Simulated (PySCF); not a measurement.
C3H12Si3, SMILES [SiH]1(CCC1)[SiH2][SiH3].

The structure is a stationary point at PBE0-D3(BJ)/def2-SVP. This is a generated structure with no PubChem entry under its InChIKey; it may be hypothetical. Other conformers were not sampled.

Two levels are set side by side: PBE/def2-TZVP (PySCF) and HF/def2-TZVP (PySCF). Same geometry, gas phase. Differences are taken from unrounded values.

```
quantity                        HF
---------------------------  -----
orbital gap (eV)             12.85
highest occupied level (eV)  -9.95
lowest empty level (eV)       2.90
dipole moment (D)             0.63
```

Question: What does PBE give, and how far is it from HF? (Estimate from the structure and the level; the computed values follow.)

Answer: 
| quantity | PBE | PBE minus HF |
|---|---|---|
| orbital gap (eV) | 5.35 | -7.50 |
| highest occupied level (eV) | -6.34 | 3.61 |
| lowest empty level (eV) | -0.99 | -3.90 |
| dipole moment (D) | 0.83 | 0.20 |

PBE's occupied levels lie high since its potential decays too fast outside the molecule; exact exchange lowers them and widens the gap. Differences between two approximate levels are no errors against the true value.

Rough cost on one machine, each run with all the roots and properties that it gave: HF against PBE about 1/8.
